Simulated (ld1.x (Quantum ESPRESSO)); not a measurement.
## Building the ultrasoft potential for Gd (Z = 64) (Wu–Cohen, scalar-relativistic).

gadolinium (Gd), ultrasoft, made with ld1.x (Quantum ESPRESSO) 7.5 (Wu–Cohen, scalar-relativistic). Core [Kr] 4d10, reference 4f7 5s2 5p6 5d1 6s2 6p0. Waves: 5s (bound): rcut 1.70, rcutus 1.80 bohr; 6s (bound): rcut 1.70, rcutus 1.80 bohr; 5p (bound): rcut 2.05, rcutus 2.65 bohr; 6p (bound, empty): rcut 2.05, rcutus 2.65 bohr; 5d (bound): rcut 3.25, rcutus 3.45 bohr; 5d channel at 0.25 Ry: rcut 3.25, rcutus 3.45 bohr; 4f (bound): rcut 0.75, rcutus 1.05 bohr; 4f channel at -0.3 Ry: rcut 0.75, rcutus 1.05 bohr. Local part: all-electron potential smoothed inside 1.30 bohr (lloc = -1). Core correction: none. Augmentation charge: built from norm-conserving waves at rcut, not smoothed further.

All-electron outer shells of the reference configuration (Wu–Cohen, scalar-relativistic, ld1.x):

```tsv
shell	level (eV)	outermost node (bohr)	outermost maximum (bohr)
4p	-276.22	0.29	0.54
4d	-147.64	0.27	0.56
5s	-49.74	0.65	1.20
5p	-27.25	0.70	1.35
4f	-8.71	–	0.56
6s	-4.16	1.60	3.37
5d	-2.55	0.79	1.97
6p	-1.30	1.92	4.50
```

(1) Does this generation succeed?

Results:

(1) No. ld1.x (Quantum ESPRESSO) 7.5 stopped with "chargeps: negative rho": the pseudo-density turned negative during the self-consistent test, most likely because a state had been found with a wrong node count and its wave set to zero before. Before that it printed "Warning: n=3, l=2 expected 0 nodes, found 2".

The calculation behind this lasted 1.6 s of wall time on one thread (processor not recorded).
